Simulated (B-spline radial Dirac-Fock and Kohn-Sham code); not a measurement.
# Compton profile of Bh¹⁰⁰⁺

System: bohrium as Bh¹⁰⁰⁺, configuration [He] 2s2 2p3 (predicted ground configuration).

The run's input, task.json:

```json
{"items": [{
  "Z": 107,
  "q": 100,
  "cfg": [[1, 0, 2], [2, 0, 2], [2, 1, 3]],
  "A": 270,
  "rrms": 5.9733,
  "do": ["scatter"],
  "s": [0.0, 0.08, 0.1, 0.13, 0.16, 0.19, 0.24, 0.3, 0.37, 0.46, 0.58, 0.71, 0.89, 1.1, 1.37, 1.7, 2.11, 2.62, 3.26, 4.05, 5.03, 6.24, 7.76],
  "pz": [0, 0.1, 0.2, 0.3, 0.4, 0.5, 0.6, 0.8, 1.0, 1.2, 1.4, 1.6, 1.8, 2.0, 2.5, 3.0, 4.0, 5.0, 7.0, 10.0, 15.0, 20.0, 30.0, 40.0, 60.0, 100.0],
  "hv_scatter": [2000, 5000, 10000, 17479.3, 20000, 30000, 200000, 500000]
}]}
```

Command: `python xray_run.py task.json out`

Method: the impulse approximation on Dirac-Fock densities. Computed with a radial atomic solver. pz is in atomic units of momentum; subshell profiles are per electron, for a selection of subshells; open shells are spread over both j values by their weights.

```
 pz   J total  J 1s1/2   J 2s1/2   J 2p3/2
 10   0.07899  0.00559    0.0170    0.0121
 15   0.07119  0.00547    0.0138    0.0117
 20   0.06190  0.00531    0.0103    0.0109
 30   0.04323  0.00489   0.00472   0.00820
 40   0.02888  0.00439   0.00183   0.00531
 60   0.01405  0.00333  0.000514   0.00177
100  0.005221  0.00170  0.000417  0.000193
```

Question: What is the peak value J(0), and which subshell contributes most to it?

Answer: J(0) = 0.08599. The 2s1/2 subshell gives the largest part, 47 %.

Mean momentum ⟨p⟩ by subshell (a.u.): 1s1/2 156, 2s1/2 56.4, 2p1/2 71.7, 2p3/2 51.2.
